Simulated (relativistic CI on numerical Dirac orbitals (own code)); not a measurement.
Electric-dipole lines of Pa81+

Computed by Dirac-Coulomb-Breit CI, orbitals from a KLI potential per configuration, model QED, unscaled Slater integrals (own radial code, finite nucleus).

CI space (outside the closed core 1s2): 2s²2p⁶, 2s²2p⁵3s, 2s²2p⁵3p, 2s²2p⁵3d, 2s2p⁶3s, 2s2p⁶3p, 2s2p⁶3d, 2s²2p⁵4s, 2s²2p⁵4p, 2s²2p⁵4d, 2s²2p⁵4f, 2s²2p⁴3s², 2s²2p⁴3s3p, 2s²2p⁵5s, 2s²2p⁴3s3d, 2s²2p⁵5p, 2s²2p⁴3p², 2s²2p⁵5d, 2s²2p⁵5f, 2s²2p⁵5g, 2s2p⁶4s, 2s²2p⁴3p3d, 2s2p⁶4p, 2s2p⁵3s², 2s2p⁶4d, 2s²2p⁴3d², 2s2p⁶4f, 2s2p⁵3s3p, 2s2p⁵3s3d, 2s2p⁵3p², 2s2p⁶5s, 2s2p⁵3p3d, 2s2p⁶5p, 2s2p⁶5d, 2s2p⁶5f, 2s2p⁶5g. Levels of other configurations are missing.

| λ vac (Å) | Lower | Upper | A (s⁻¹) | gf | Branching (%) |
| --- | --- | --- | --- | --- | --- |
| 0.6973 | 2s²2p⁶ ¹S0 [1] | 2s²2p⁵3d ³D°1 [29] | 4.24e+15 | 9.28e-01 | 99.8 |
| 0.8654 | 2s²2p⁶ ¹S0 [1] | 2s²2p⁵3d ¹P°1 [17] | 6.67e+15 | 2.25e+00 | 100.0 |
| 2.4898 | 2s²2p⁵3p ³D3 [6] | 2s²2p⁵4d ³F°4 [50] | 3.15e+14 | 2.63e+00 | 99.2 |
| 2.5770 | 2s²2p⁵3d ³F°2 [28] | 2s²2p⁵4f ³G3 [106] | 6.21e+14 | 4.33e+00 | 93.1 |
| 2.5801 | 2s²2p⁵3d ³F°3 [11] | 2s²2p⁵4f ³G4 [54] | 6.21e+14 | 5.57e+00 | 93.1 |
| 2.5845 | 2s²2p⁵3d ³D°2 [13] | 2s²2p⁵4f ³F3 [57] | 4.94e+14 | 3.46e+00 | 73.7 |
| 2.6787 | 2s²2p⁵3d ³F°4 [14] | 2s²2p⁵4f ³G5 [58] | 6.35e+14 | 7.52e+00 | 99.6 |
| 2.6804 | 2s²2p⁵3d ³P°2 [30] | 2s²2p⁵4f ³D3 [111] | 6.04e+14 | 4.56e+00 | 94.3 |
| 2.6818 | 2s2p⁶3d ³D3 [43] | 2s2p⁶4f ³F°4 [120] | 5.75e+14 | 5.58e+00 | 70.5 |
| 2.6822 | 2s²2p⁵3d ¹D°2 [15] | 2s²2p⁵4f ¹F3 [60] | 5.29e+14 | 4.00e+00 | 79.9 |
| 2.6825 | 2s²2p⁵3d ³F°3 [31] | 2s²2p⁵4f ³G4 [110] | 6.34e+14 | 6.16e+00 | 99.5 |
| 2.6894 | 2s²2p⁵3d ³D°3 [16] | 2s²2p⁵4f ³F4 [61] | 5.64e+14 | 5.50e+00 | 88.6 |
| 2.7107 | 2s²2p⁵3d ¹P°1 [17] | 2s²2p⁵4f ¹D2 [59] | 5.27e+14 | 2.90e+00 | 75.4 |
| 5.7566 | 2s²2p⁵4d ³F°4 [50] | 2s²2p⁵5f ³G5 [82] | 1.16e+14 | 6.37e+00 | 34.9 |
| 5.8661 | 2s²2p⁵4f ³G4 [54] | 2s²2p⁵5g ³H°5 [86] | 1.90e+14 | 1.08e+01 | 94.8 |
| 5.8755 | 2s²2p⁵4f ³F3 [57] | 2s²2p⁵5g ³G°4 [89] | 1.69e+14 | 7.87e+00 | 84.4 |
| 5.9513 | 2s²2p⁵4f ³G5 [58] | 2s²2p⁵5g ³H°6 [90] | 1.93e+14 | 1.33e+01 | 98.1 |
| 5.9614 | 2s²2p⁵4f ¹F3 [60] | 2s²2p⁵5g ¹G°4 [92] | 1.71e+14 | 8.18e+00 | 87.0 |
| 5.9615 | 2s²2p⁵4f ³F4 [61] | 2s²2p⁵5g ³G°5 [93] | 1.79e+14 | 1.05e+01 | 91.4 |
| 9.9647 | 2s²2p⁵3s ³P°2 [2] | 2s²2p⁵3p ³D3 [6] | 1.30e+13 | 1.35e+00 | 100.0 |

Terms are leading LS components. Brackets give the number of a level in order of energy, since labels repeat. The list gives strong lines, with weight on those to low levels, without lines whose two gauges differ by over a factor of 2.5, among the lowest 133 of 838 levels, so that lines to higher ones, which can be the strongest, are missing. Levels whose partners in the same complex of configurations lie outside the list can be far off, and so can their lines. Rates are taken at the computed energies, electric ones in the length gauge.

At this charge energies of transitions that change n are usually good to better than 1 %, and those within a shell (Δn = 0) to a few per cent.

Q: From the table, what is the radiative lifetime of 2s²2p⁵3d ³D°1?

A: The listed rates from this level add up to about 4.24e+15 s⁻¹, 100 % of its decay; with all channels τ = 2.35e-16 s.

LS names give the leading component of a level, which can be under half, so a name can repeat, a term be missing and a line seem to break the LS rules.

The run behind this took 2.2 s on one thread (processor not recorded).
